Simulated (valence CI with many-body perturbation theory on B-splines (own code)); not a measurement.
Cf⁹⁰⁺: electric-dipole lines

Computed by configuration interaction combined with many-body perturbation theory (CI+MBPT): six valence electrons over a frozen Dirac-Fock core [He], a basis of 9 s, 9 p, 8 d, 6 f, 3 g, 1 h functions for each j, with the one-electron correlation potential Σ1, the two-electron term Σ2, the three-electron term Σ3, Breit, model QED; selected CI, second order for the rest, scaled by the run's own slope (own B-spline code, finite nucleus).

The last digits are not significant, and no measured levels were compared; by estimate large intervals hold to a few tenths of a per cent, small ones and those within an open d or f shell to about a per cent. Among the levels kept, up to 1800 cm⁻¹ of a level comes from second order outside the variational space, and about a tenth of that is noise between levels of different J, which matters for small intervals.

Lines 1 to 50 of 219 in falling wavelength, among levels below 21468 eV, chosen from the strongest by gf and those to the six lowest levels. Wavelengths and rates use the calculated energies. Electric multipoles are in the length gauge with retardation, E1 and E2 with the static RPA response of the core. Weak lines are less certain than strong ones. Lines between different terms over intervals too small for the method are left out, as are lines whose strength nearly cancels. The highest levels of a list are the least certain.

Levels are named by their leading jj configuration (3d3/2^4 stands for four electrons in 3d with j = 3/2), which in mixed levels can hold well under half, so a name can repeat and another be missing. Letters in brackets count levels of one name in rising energy.

| λ vac (Å) | Upper | Lower | A (s⁻¹) | S (a.u.) |
| --- | --- | --- | --- | --- |
| 120.2 | (2s^2 2p1/2^2 2p3/2 3d3/2) J=1 | (2s^2 2p1/2^2 2p3/2 3p3/2) J=0 | 2.54e+08 | 6.54e-04 |
| 97.79 | (2s^2 2p1/2^2 2p3/2 3d3/2) J=2 | (2s^2 2p1/2^2 2p3/2 3p3/2) J=2 | 5.13e+08 | 1.18e-03 |
| 91.26 | (2s 2p1/2^2 2p3/2^2 3p1/2) J=1 [a] | (2s 2p1/2^2 2p3/2^2 3s) J=0 | 3.60e+09 | 4.05e-03 |
| 90.87 | (2s^2 2p1/2^2 2p3/2 3d3/2) J=3 | (2s^2 2p1/2^2 2p3/2 3p3/2) J=2 | 2.52e+08 | 6.52e-04 |
| 86.27 | (2s^2 2p1/2^2 2p3/2 3d3/2) J=1 | (2s^2 2p1/2^2 2p3/2 3p3/2) J=2 | 1.17e+09 | 1.11e-03 |
| 79.73 | (2s 2p1/2^2 2p3/2^2 3p1/2) J=3 | (2s 2p1/2^2 2p3/2^2 3s) J=2 [a] | 9.08e+09 | 1.59e-02 |
| 78.34 | (2s 2p1/2^2 2p3/2^2 3p1/2) J=2 [a] | (2s 2p1/2^2 2p3/2^2 3s) J=2 [a] | 3.69e+09 | 4.38e-03 |
| 78.10 | (2s^2 2p1/2 2p3/2^2 3p1/2) J=2 [a] | (2s^2 2p1/2 2p3/2^2 3s) J=2 [b] | 5.39e+08 | 6.33e-04 |
| 73.07 | (2s^2 2p1/2^2 2p3/2 3d3/2) J=2 | (2s^2 2p1/2^2 2p3/2 3p3/2) J=1 | 1.35e+09 | 1.30e-03 |
| 73.02 | (2s^2 2p1/2 2p3/2^2 3p1/2) J=1 [a] | (2s^2 2p1/2 2p3/2^2 3s) J=1 [a] | 3.60e+09 | 2.08e-03 |
| 72.65 | (2s^2 2p1/2 2p3/2^2 3p1/2) J=3 | (2s^2 2p1/2 2p3/2^2 3s) J=2 [b] | 1.21e+10 | 1.61e-02 |
| 72.34 | (2s^2 2p1/2^2 2p3/2 3d3/2) J=2 | (2s^2 2p1/2^2 2p3/2 3p3/2) J=3 | 1.05e+09 | 9.82e-04 |
| 71.37 | (2s^2 2p1/2 2p3/2^2 3p1/2) J=2 [a] | (2s^2 2p1/2 2p3/2^2 3s) J=3 | 5.34e+09 | 4.79e-03 |
| 71.16 | (2s 2p1/2^2 2p3/2^2 3p1/2) J=1 [b] | (2s 2p1/2^2 2p3/2^2 3s) J=2 [b] | 1.93e+10 | 1.03e-02 |
| 70.89 | (2s 2p1/2^2 2p3/2^2 3p1/2) J=2 [b] | (2s 2p1/2^2 2p3/2^2 3s) J=2 [b] | 1.18e+10 | 1.04e-02 |
| 70.44 | (2s^2 2p1/2 2p3/2^2 3p1/2) J=2 [a] | (2s^2 2p1/2 2p3/2^2 3s) J=1 [a] | 8.56e+09 | 7.38e-03 |
| 69.23 | (2s^2 2p1/2 2p3/2^2 3p1/2) J=1 [b] | (2s^2 2p1/2 2p3/2^2 3s) J=1 [b] | 1.71e+10 | 8.39e-03 |
| 68.48 | (2s^2 2p1/2^2 2p3/2 3d3/2) J=3 | (2s^2 2p1/2^2 2p3/2 3p3/2) J=3 | 3.95e+09 | 4.38e-03 |
| 68.12 | (2s^2 2p1/2 2p3/2^2 3p1/2) J=1 [b] | (2s^2 2p1/2 2p3/2^2 3s) J=0 | 9.08e+09 | 4.25e-03 |
| 68.05 | (2s^2 2p1/2^2 2p3/2 3p1/2) J=2 | (2s^2 2p1/2^2 2p3/2 3s) J=1 | 1.38e+10 | 1.07e-02 |
| 67.80 | (2s^2 2p1/2^2 2p3/2 3p1/2) J=1 | (2s^2 2p1/2^2 2p3/2 3s) J=1 | 4.80e+09 | 2.22e-03 |
| 66.80 | (2s^2 2p1/2 2p3/2^2 3p1/2) J=3 | (2s^2 2p1/2 2p3/2^2 3s) J=3 | 1.27e+10 | 1.31e-02 |
| 66.43 | (2s^2 2p1/2^2 2p3/2 3d3/2) J=1 | (2s^2 2p1/2^2 2p3/2 3p3/2) J=1 | 8.15e+08 | 3.54e-04 |
| 66.18 | (2s 2p1/2^2 2p3/2^2 3p1/2) J=1 [b] | (2s 2p1/2^2 2p3/2^2 3s) J=1 [b] | 5.14e+09 | 2.21e-03 |
| 66.07 | (2s^2 2p1/2 2p3/2^2 3p1/2) J=1 [a] | (2s^2 2p1/2 2p3/2^2 3s) J=2 [a] | 2.42e+10 | 1.03e-02 |
| 65.94 | (2s 2p1/2^2 2p3/2^2 3p1/2) J=2 [b] | (2s 2p1/2^2 2p3/2^2 3s) J=1 [b] | 1.56e+10 | 1.10e-02 |
| 63.95 | (2s^2 2p1/2 2p3/2^2 3p1/2) J=2 [a] | (2s^2 2p1/2 2p3/2^2 3s) J=2 [a] | 1.28e+10 | 8.27e-03 |
| 63.34 | (2s^2 2p1/2^2 2p3/2 3p1/2) J=2 | (2s^2 2p1/2^2 2p3/2 3s) J=2 | 1.75e+10 | 1.10e-02 |
| 63.12 | (2s^2 2p1/2^2 2p3/2 3p1/2) J=1 | (2s^2 2p1/2^2 2p3/2 3s) J=2 | 2.89e+10 | 1.08e-02 |
| 63.00 | (2s 2p1/2^2 2p3/2^2 3p1/2) J=1 [a] | (2s 2p1/2^2 2p3/2^2 3s) J=1 [a] | 2.42e+10 | 8.97e-03 |
| 62.80 | (2s^2 2p1/2^2 2p3/2 3d3/2) J=0 | (2s^2 2p1/2^2 2p3/2 3p3/2) J=1 | 5.91e+09 | 7.22e-04 |
| 61.91 | (2s 2p1/2^2 2p3/2^2 3p1/2) J=0 | (2s 2p1/2^2 2p3/2^2 3s) J=1 [a] | 3.75e+10 | 4.39e-03 |
| 60.95 | (2s 2p1/2^2 2p3/2^2 3p1/2) J=3 | (2s 2p1/2^2 2p3/2^2 3s) J=3 | 1.81e+10 | 1.42e-02 |
| 60.25 | (2s^2 2p1/2 2p3/2^2 3p1/2) J=3 | (2s^2 2p1/2 2p3/2^2 3s) J=2 [a] | 4.35e+08 | 3.28e-04 |
| 60.13 | (2s 2p1/2^2 2p3/2^2 3p1/2) J=2 [a] | (2s 2p1/2^2 2p3/2^2 3s) J=3 | 3.22e+10 | 1.73e-02 |
| 49.93 | (2s^2 2p1/2 2p3/2^2 3p1/2) J=2 [b] | (2s^2 2p1/2 2p3/2^2 3s) J=2 [b] | 1.48e+10 | 4.56e-03 |
| 47.14 | (2s^2 2p1/2 2p3/2^2 3p1/2) J=0 | (2s^2 2p1/2 2p3/2^2 3s) J=1 [b] | 9.01e+10 | 4.66e-03 |
| 47.09 | (2s^2 2p1/2 2p3/2^2 3p1/2) J=2 [b] | (2s^2 2p1/2 2p3/2^2 3s) J=3 | 4.88e+10 | 1.26e-02 |
| 46.69 | (2s^2 2p1/2 2p3/2^2 3p1/2) J=2 [b] | (2s^2 2p1/2 2p3/2^2 3s) J=1 [a] | 1.42e+10 | 3.57e-03 |
| 43.75 | (2s^2 2p1/2 2p3/2^2 3p1/2) J=2 [b] | (2s^2 2p1/2 2p3/2^2 3s) J=2 [a] | 1.26e+10 | 2.60e-03 |
| 38.82 | (2s 2p1/2^2 2p3/2^2 3p1/2) J=1 [b] | (2s 2p1/2^2 2p3/2^2 3s) J=2 [a] | 5.55e+09 | 4.81e-04 |
| 38.74 | (2s 2p1/2^2 2p3/2^2 3p1/2) J=2 [b] | (2s 2p1/2^2 2p3/2^2 3s) J=2 [a] | 3.44e+09 | 4.93e-04 |
| 25.81 | (2s 2p1/2^2 2p3/2^2 3p1/2) J=3 | (2s^2 2p1/2 2p3/2^2 3p1/2) J=2 [b] | 2.33e+10 | 1.38e-03 |
| 25.66 | (2s 2p1/2^2 2p3/2^2 3p1/2) J=2 [a] | (2s^2 2p1/2 2p3/2^2 3p1/2) J=2 [b] | 1.50e+10 | 6.25e-04 |
| 25.39 | (2s^2 2p1/2^2 2p3/2 3d5/2) J=2 | (2s^2 2p1/2^2 2p3/2 3p3/2) J=2 | 2.01e+11 | 8.10e-03 |
| 25.36 | (2s^2 2p1/2^2 2p3/2 3d5/2) J=1 | (2s^2 2p1/2^2 2p3/2 3p3/2) J=0 | 2.88e+11 | 6.95e-03 |
| 24.41 | (2s^2 2p1/2^2 2p3/2 3d5/2) J=3 | (2s^2 2p1/2^2 2p3/2 3p3/2) J=2 | 5.19e+11 | 2.61e-02 |
| 24.03 | (2s^2 2p1/2^2 2p3/2 3d5/2) J=4 | (2s^2 2p1/2^2 2p3/2 3p3/2) J=3 | 6.68e+11 | 4.12e-02 |
| 23.42 | (2s^2 2p1/2^2 2p3/2 3d5/2) J=1 | (2s^2 2p1/2^2 2p3/2 3p3/2) J=2 | 3.47e+10 | 6.60e-04 |
| 23.34 | (2s^2 2p1/2^2 2p3/2 3d5/2) J=2 | (2s^2 2p1/2^2 2p3/2 3p3/2) J=1 | 4.54e+11 | 1.42e-02 |

Cost: the calculation behind this needed 3.9 min of wall time on one thread of Intel Xeon at 2.3 GHz. The host was shared, so the time is rough.
